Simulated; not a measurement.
Values are calculated unless marked as measured or tabulated.
Ionisation ladder of radium, from Ra2+ to Ra11+. Each ion is in the ground configuration listed by NIST, and IE = E(next ion) - E(this ion). Level of theory: scalar-relativistic Kohn-Sham, r2SCAN, spin-polarised, spherical densities, finite nucleus; open shells are filled with parallel spins first (spin-orbit coupling, left out, can overturn this in heavy ions); meta-GGA in the generalised Kohn-Sham scheme; Fermi nuclear charge, rms radius 5.7211 fm (a radial shooting solver on a logarithmic mesh with Libxc functionals).

[
 {"species": "Ra2+", "configuration": "[Rn]", "E (hartree)": "-24965.3845", "IE, Delta-SCF (eV)": "33.950", "-e(HOMO) (eV)": "29.107", "HOMO": "6p", "IE, NIST (eV)": "31", "kind": "theory", "error (eV)": "+2.950"},
 {"species": "Ra3+", "configuration": "[Hg] 6p5", "E (hartree)": "-24964.1368", "IE, Delta-SCF (eV)": "43.821", "-e(HOMO) (eV)": "38.877", "HOMO": "6p down", "IE, NIST (eV)": "41", "kind": "theory", "error (eV)": "+2.821"},
 {"species": "Ra4+", "configuration": "[Hg] 6p4", "E (hartree)": "-24962.5264", "IE, Delta-SCF (eV)": "53.701", "-e(HOMO) (eV)": "48.816", "HOMO": "6p down", "IE, NIST (eV)": "53", "kind": "theory", "error (eV)": "+0.801"},
 {"species": "Ra5+", "configuration": "[Hg] 6p3", "E (hartree)": "-24960.5530", "IE, Delta-SCF (eV)": "68.696", "-e(HOMO) (eV)": "63.112", "HOMO": "6p up", "IE, NIST (eV)": "64", "kind": "theory", "error (eV)": "+4.696"},
 {"species": "Ra6+", "configuration": "[Hg] 6p2", "E (hartree)": "-24958.0284", "IE, Delta-SCF (eV)": "79.968", "-e(HOMO) (eV)": "74.371", "HOMO": "6p up", "IE, NIST (eV)": "82", "kind": "theory", "error (eV)": "-2.032"},
 {"species": "Ra7+", "configuration": "[Hg] 6p1", "E (hartree)": "-24955.0896", "IE, Delta-SCF (eV)": "91.071", "-e(HOMO) (eV)": "85.629", "HOMO": "6p up", "IE, NIST (eV)": "97", "kind": "theory", "error (eV)": "-5.929"},
 {"species": "Ra8+", "configuration": "[Hg]", "E (hartree)": "-24951.7428", "IE, Delta-SCF (eV)": "127.07", "-e(HOMO) (eV)": "120.87", "HOMO": "6s", "IE, NIST (eV)": "124", "kind": "theory", "error (eV)": "+3.1"},
 {"species": "Ra9+", "configuration": "[Xe] 4f14 5d10 6s1", "E (hartree)": "-24947.0732", "IE, Delta-SCF (eV)": "142.47", "-e(HOMO) (eV)": "136.15", "HOMO": "6s up", "IE, NIST (eV)": "140", "kind": "theory", "error (eV)": "+2.5"},
 {"species": "Ra10+", "configuration": "[Xe] 4f14 5d10", "E (hartree)": "-24941.8377", "IE, Delta-SCF (eV)": "209.26", "-e(HOMO) (eV)": "198.49", "HOMO": "5d", "IE, NIST (eV)": "205", "kind": "theory", "error (eV)": "+4.4"},
 {"species": "Ra11+", "configuration": "[Xe] 4f14 5d9", "E (hartree)": "-24934.1477", "IE, Delta-SCF (eV)": "231.29", "-e(HOMO) (eV)": "220.33", "HOMO": "5d down", "IE, NIST (eV)": "227", "kind": "theory", "error (eV)": "+4.3"}
]

Reference values: NIST Atomic Spectra Database (exp. = measured, semi-emp. = semi-empirical, theory = theoretical value adopted there). Errors are taken from the NIST values before rounding. The ionisation energy per charge of the ion left behind rises most, in proportion, at Ra10+ ([Xe] 4f14 5d10), from 14.247 to 19.023 eV. Open shells are spherical and high-spin; term and fine-structure splittings are not resolved. Spin-orbit splitting is averaged out at the scalar-relativistic level.

Timing: 11 timed runs behind this took 0.22 to 3 s of wall time each (median 0.25 s), on one thread (processor not recorded).
